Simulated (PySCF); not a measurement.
**Static response to an electric field**

Species: WCpEt(CO)3, C₁₀H₁₀O₃W (singlet state).
Cartesian coordinates in Å at the PBE0-D3(BJ)/def2-SVP level; atoms count from 1:
```
atom  x, y, z in Å
W1    -0.6019    0.0466    0.0331
C2     0.7435   -0.2250    2.0020
C3    -0.1734   -1.3076    1.9389
C4    -1.4887   -0.7681    2.0374
C5    -1.3740    0.6513    2.1577
C6     0.0108    0.9846    2.1313
H7     1.8274   -0.3076    1.9430
H8     0.0873   -2.3613    1.8530
H9    -2.4145   -1.3404    2.0579
H10   -2.1972    1.3535    2.2784
H11    0.4346    1.9841    2.2147
C12    1.5250   -0.0512   -0.9256
C13    1.7546    0.0495   -2.4215
H14    1.9274   -1.0054   -0.5490
H15    2.0723    0.7548   -0.4107
H16    2.8315   -0.0208   -2.6542
H17    1.2533   -0.7562   -2.9781
H18    1.3984    1.0043   -2.8359
C19   -0.3739    1.7078   -1.0306
O20   -0.2142    2.6980   -1.5955
C21   -2.4171    0.2608   -0.7554
O22   -3.4769    0.3801   -1.1905
C23   -0.6427   -1.4229   -1.3032
O24   -0.6492   -2.3096   -2.0372
```

Level: B3LYP/def2-SVPD (PySCF), static field, nuclei fixed, core orbitals frozen in the response. The polarisability tensor in these axes (au):

```
x   166.69  -0.32  -5.23
y    -0.32 155.36  -0.76
z    -5.23  -0.76 171.76
```

Give the principal values, the mean and the anisotropy Δα = √{½[(α1 − α2)² + (α2 − α3)² + (α1 − α3)²]}.

Principal values 155.29, 163.47 and 175.04 au; mean 164.60 au = 24.39 Å³ = 27.14 × 10⁻⁴⁰ C²·m²/J; Δα = 17.19 au (10 % of the mean).

What is the dipole moment, and where does it point?

(1.30, -0.47, 4.28) D, 4.49 D in size, pointing from the negative to the positive side. Measured along this direction, the outermost atoms are H18 and H17 at the negative end and H7 at the positive end.

Rayleigh depolarisation ratio (linearly polarised light, static tensor)?

ρ = 3Δα²/(45ᾱ² + 4Δα²) = 886.2/(1219255 + 1181.7) = 0.000726.

Sum over states: ᾱ = Σ f/ω², ω in Eh. What share falls to these 10 lowest TDDFT singlets (eV, f)? 3.37, 0.0000; 3.55, 0.0075; 3.70, 0.0001; 4.04, 0.0205; 4.41, 0.0003; 4.45, 0.0001; 4.71, 0.0012; 4.86, 0.0280; 4.91, 0.0471; 4.99, 0.0860.

They add up to 6.30 au, 3.8 % of the 164.60 au; the largest single term is 2.55 au, from the state at 4.99 eV. Terms in order: 0.00, 0.44, 0.00, 0.93, 0.01, 0.00, 0.04, 0.88, 1.44, 2.55 au. Higher excitations give the rest. The strengths listed sum to 0.191.

Estimate the molar refractivity from the static electronic polarisability.

Lorentz–Lorenz: R = (4π/3)N_A α = 2.5225 cm³/(mol·Å³) × 24.39 Å³ = 61.5 cm³/mol, in the limit of long wavelengths.

Orientational against electronic polarisability at 250 K (dilute gas, rigid molecules)?

In Gaussian units μ²/3kT = 195.08 Å³ against 24.39 Å³, a ratio of 8.00; the Debye molar polarisation (4π/3)N_A(α + μ²/3kT) is 553.6 cm³/mol, leaving out the vibrational part.

What would n − 1 = 2πNα be for an ideal gas of these molecules at 400 K and 1 atm, electronic part alone?

N = p/kT = 1.8347 × 10¹⁹ cm⁻³, so n − 1 = 2π × N × 24.39 × 10⁻²⁴ cm³ = 2812 × 10⁻⁶ at long wavelengths, for an ideal gas.

Isolated species at its PBE0-D3(BJ)/def2-SVP geometry, gas phase. Atoms past krypton carry effective core potentials; spin–orbit coupling is left out.

Timing: the TDDFT B3LYP/def2-SVPD run behind this (24 atoms in its input) took 1.8 min of wall time on 2 threads of Intel Xeon 6975P-C, with a peak memory of 2.9 GiB. The host was shared with other jobs.
